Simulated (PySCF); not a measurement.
**Working out the ionisation energy of Rn²⁺**

Rn²⁺ [Xe] 4f14 5d10 6s2 6p4 (3P) → Rn³⁺ [Xe] 4f14 5d10 6s2 6p3 (4S). Computed with PySCF 2.14 in aug-cc-pwCVTZ-PP with ECP60MDF (8s7p6d4f1g, 96 functions), with scalar relativity through the core potential. Frozen: 5s2 5p6 5d10. Energies in hartree (1 hartree = 27.21139 eV):

```tsv
part	Rn²⁺ (lower)	Rn³⁺ (upper)
UHF	-286.456020	-285.444010
CCSD correlation	-0.097942	-0.068726
(T)	-0.002294	-0.001429
```

**Question.** What does Hartree-Fock give?

**Answer.** (-285.444010) − (-286.456020) = 1.012010 hartree = 27.538 eV.

**Question.** What do CCSD and CCSD(T) give?

**Answer.** The CCSD correlation energies differ by 0.029216 hartree = 0.795 eV and the triples by 0.000865 hartree = 0.024 eV, so CCSD gives 28.333 eV and CCSD(T) 28.357 eV.

Reference: 29.4 ± 1 eV (semi-empirical (NIST evaluation); NIST Atomic Spectra Database, ionization energies), between the lowest levels; spin-orbit coupling is absent from the calculation.

What remains against the reference includes basis incompleteness, the frozen core and higher excitations.
